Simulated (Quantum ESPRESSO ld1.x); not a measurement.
Values are calculated unless marked as measured or tabulated.
Species: At. Configuration: [Xe] 4f14 5d8 6s2 6p5 7p2 (not the ground configuration).

Level of theory: Dirac Kohn-Sham, PBE, spin-unpolarised, spherical densities, point nucleus; open shells fill j = l - 1/2 first (ld1.x of Quantum ESPRESSO 7.5).

Energy parts (eV):
part                    energy
total                  -623802
kinetic                 736883
electron-nucleus      -1585937
Hartree                 236533
exchange-correlation    -11281

Orbitals (lengths in bohr, moments of r in powers of bohr):
| orbital | occ. | eigenvalue (eV) | <r^4> |
|---|---|---|---|
| 1s1/2 | 2 | -95781.4 | 2.949e-07 |
| 2s1/2 | 2 | -17366.5 | 0.00004160 |
| 2p1/2 | 2 | -16698.0 | 0.00002434 |
| 2p3/2 | 4 | -14097.3 | 0.00004102 |
| 3s1/2 | 2 | -4253.96 | 0.001493 |
| 3p1/2 | 2 | -3952.05 | 0.001286 |
| 3p3/2 | 4 | -3365.69 | 0.001886 |
| 3d3/2 | 4 | -2875.92 | 0.001222 |
| 3d5/2 | 6 | -2752.67 | 0.001368 |
| 4s1/2 | 2 | -1019.26 | 0.03190 |
| 4p1/2 | 2 | -886.910 | 0.03328 |
| 4p3/2 | 4 | -740.435 | 0.04769 |
| 4d3/2 | 4 | -526.419 | 0.05326 |
| 4d5/2 | 6 | -499.108 | 0.05911 |
| 4f5/2 | 6 | -220.201 | 0.07802 |
| 4f7/2 | 8 | -213.694 | 0.08236 |
| 5s1/2 | 2 | -207.326 | 0.6732 |
| 5p1/2 | 2 | -159.748 | 0.8602 |
| 5p3/2 | 4 | -129.244 | 1.255 |
| 5d3/2 | 4 | -60.7447 | 2.644 |
| 5d5/2 | 4 | -56.5247 | 2.986 |
| 6s1/2 | 2 | -31.8797 | 19.51 |
| 6p1/2 | 2 | -19.6253 | 35.15 |
| 6p3/2 | 3 | -15.2123 | 55.34 |
| 6d3/2 | 0 | -2.6497 | 704.3 |
| 6d5/2 | 0 | -2.4124 | 851.9 |
| 7s1/2 | 0 | -4.0348 | 1093 |
| 7p1/2 | 2 | -2.1034 | 2816 |
| 7p3/2 | 0 | -1.7302 | 3988 |

The highest occupied level is 7p1/2 at -2.103 eV. The configuration is held as typed, so some empty levels lie below it. Summed over all electrons, <r^2> = 145.7 bohr^2, which gives a Langevin (diamagnetic) susceptibility term of -115 x 10^-6 cm^3/mol. The density falls to 0.001 e/bohr^3 at r = 5.83 bohr.

Run time: the calculation behind this needed 2.1 s of wall time on one thread (processor not recorded).
